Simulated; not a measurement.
One change: `C[O][SnH2][Br]` becomes `C[O][SnH]([OH])[Br]`.

PBE0-D4/def2-TZVP geometries, multiplicity 1. Each molecule was computed in one conformer, which needn't be the lowest.

Elements past krypton have def2 core potentials. Scalar relativity is left out up to krypton.

```
                                          property  `C[O][SnH2][Br]`
             HOMO energy (ωB97M-V/def2-TZVPP) / eV            -10.34
              HOMO–LUMO gap (PBE0/def2-TZVPP) / eV              6.91
size of the dipole moment (ωB97M-V/def2-TZVPP) / D              1.86
               HOMO–LUMO gap (PBE/def2-TZVPP) / eV              4.47
                LUMO energy (PBE0/def2-TZVPP) / eV             -1.05
               LUMO energy (B3LYP/def2-TZVPP) / eV             -1.36
```

Task: Give the same properties after the change, and the shifts. (An estimate is asked.)

Result: the program gave:
```json
{"property": "HOMO energy (ωB97M-V/def2-TZVPP) / eV", "`C[O][SnH]([OH])[Br]`": "-10.53", "shift": "-0.19"}
{"property": "HOMO–LUMO gap (PBE0/def2-TZVPP) / eV", "`C[O][SnH]([OH])[Br]`": "6.68", "shift": "-0.23"}
{"property": "size of the dipole moment (ωB97M-V/def2-TZVPP) / D", "`C[O][SnH]([OH])[Br]`": "1.37", "shift": "-0.49"}
{"property": "HOMO–LUMO gap (PBE/def2-TZVPP) / eV", "`C[O][SnH]([OH])[Br]`": "4.16", "shift": "-0.31"}
{"property": "LUMO energy (PBE0/def2-TZVPP) / eV", "`C[O][SnH]([OH])[Br]`": "-1.46", "shift": "-0.41"}
{"property": "LUMO energy (B3LYP/def2-TZVPP) / eV", "`C[O][SnH]([OH])[Br]`": "-1.78", "shift": "-0.42"}
```

With PBE0 the HOMO falls by 0.18 eV and the LUMO falls by 0.41 eV, so the gap narrows by about 0.23 eV. PBE moves the HOMO by -0.14 eV and ωB97M-V by -0.19 eV. Dipoles are sizes alone; their direction can turn.

B3LYP here is the variant with VWN-RPA as its local correlation; programs differ in this.

Spin–orbit coupling is left out; it splits and shifts lone-pair levels of the heavy atoms by tenths of an eV.

Positive LUMOs are unbound, so they and the gaps depend on the basis.

Wall-clock times of runs on species here (9 to 10 atoms): PBE0-D4/def2-TZVPP single point (2 runs), 3.2 to 7 s each on 2 to 4 threads; B97M-V/def2-TZVPP single point, 10 s on 4 threads; wB97M-V/def2-TZVPP single point (2 runs), 12 to 23 s each on 2 to 4 threads; PBE0-D4/def2-TZVP relaxation (2 runs), 37 to 50 s each on 2 to 4 threads, plus one NVIDIA H100 GPU for one of the runs; PBE0-D4/def2-TZVP vibrational analysis, 2.5 min on 4 threads. They ran on AMD EPYC 7R13 or Arm Neoverse V1. The hosts and some GPUs were shared, and the program was a development build.
